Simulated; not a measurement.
Mulliken charges of `P[SiH2]CCl` from r2SCAN/def2-TZVPP (PBE0-D4/def2-TZVP geometry).

```csv
atom,x (Å),y (Å),z (Å),charge (e)
P1,-1.997,0.200,-0.829,-0.124
Si2,-0.261,-0.874,0.108,0.286
C3,1.215,0.231,0.515,-0.116
Cl4,1.871,0.971,-0.970,-0.166
H5,-1.164,0.937,-1.713,0.039
H6,-2.005,1.220,0.161,0.018
H7,0.193,-1.944,-0.817,-0.059
H8,-0.728,-1.491,1.381,-0.074
H9,0.939,1.041,1.192,0.095
H10,2.020,-0.344,0.975,0.101
```

Q: By hand: the dipole of these point charges (1 e Å = 4.8032 D).

A: Σ q r = (-0.024, -0.115, 0.329) e Å, of length 0.349 e Å = 1.68 D.

Q: How does the dipole of the full density compare? (Best estimate.)

A: the program gave: (0.033, -0.012, 0.330) e Å, 1.59 D; the point charges give 1.06 times that, at 20° from its direction.

Point charges leave out the atoms' own dipoles, such as those of lone pairs, and Mulliken's split depends on the basis, so the two needn't agree.

Wall times of runs on this molecule (10 atoms): PBE0-D4/def2-TZVPP single point, 5 s; PBE0-D4/def2-TZVP relaxation, 44 s; PBE0-D4/def2-TZVP vibrational analysis, 3.4 min. They ran on 2 threads of Arm Neoverse V1. The hosts were shared, and the program was a development build.
